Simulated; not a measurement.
The numbers below are computed, except where a source is named.
Dispersion coefficients C6 (hartree bohr^6) between ground-configuration atoms and ions, from the Casimir-Polder integral (3/pi) of alpha_A(iw) alpha_B(iw). Code: a radial shooting solver on a logarithmic mesh with Libxc functionals. Model: non-relativistic Kohn-Sham, LDA (Slater exchange, Perdew-Wang correlation), spin-polarised, spherical densities, point nucleus; open shells are filled with parallel spins first (spin-orbit coupling, left out, can overturn this in heavy ions). Response by self-consistent Sternheimer equations with the Hartree and adiabatic LDA kernel. For heavy and open-shell atoms this level of theory can miss by tens of per cent.

C6     Fe2+     Fr     Cm     P+     Yb    B2+     Pb    Co+
Fe2+  11.44
Fr    170.8   9033
Cm    138.7   5343   3580
P+    26.62  555.4  435.1  73.91
Yb    113.1   4459   2988  358.7   2497
B2+   8.178  228.1  168.9  24.58  140.4  8.855
Pb    81.13   2212   1628  237.6   1352  85.05  819.6
Co+   19.73  386.6  300.2  51.00  247.1  16.78  163.9  36.42

Static polarisabilities (bohr^3): Fe2+ ([Ar] 3d6) 3.934, Fr ([Rn] 7s1) 479.1, Cm ([Rn] 5f7 6d1 7s2) 201.6, P+ ([Ne] 3s2 3p2) 14.39, Yb ([Xe] 4f14 6s2) 167.1, B2+ ([He] 2s1) 6.815, Pb ([Hg] 6p2) 67.20, Co+ ([Ar] 3d8) 10.23. The combination rule 2 Ca Cb / ((alpha_b/alpha_a) Ca + (alpha_a/alpha_b) Cb) gives 140.8 for Fr-Fe2+, against 170.8 from the integral.

Cost: 8 timed runs behind this took 0.25 to 4.4 s of wall time each (median 2.2 s), on one thread (processor not recorded).
